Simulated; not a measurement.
A geometry optimisation was started from the structure below. CdF2, start shape: bent 120.

```xyz
3

Cd     0.0000     0.0000    -0.6886
F      1.7891     0.0000     0.3443
F     -1.7891     0.0000     0.3443
```
Charge 0, spin multiplicity 1.

**Question.** What does the optimisation end at, by PBE/def2-TZVP with def2 ECPs, restricted as run?

**Answer.** After 6 energy evaluations the energy has fallen by 20.8 kcal/mol and the intended bonds are there, in a shape that is linear. The end point (D∞h): minimum.

Final distances Cd1–F2 1.939 Å, Cd1–F3 1.939 Å; angles at Cd1 180°.

Bonds are judged by distance (1.2 times the sum of covalent radii, 1.32 for bridging hydrogen, 1.5 where pieces are held stiffly; atoms across a flat four-ring of two O, N, S or halogen bridges, and doubly bridged s-block atoms, are not joined).
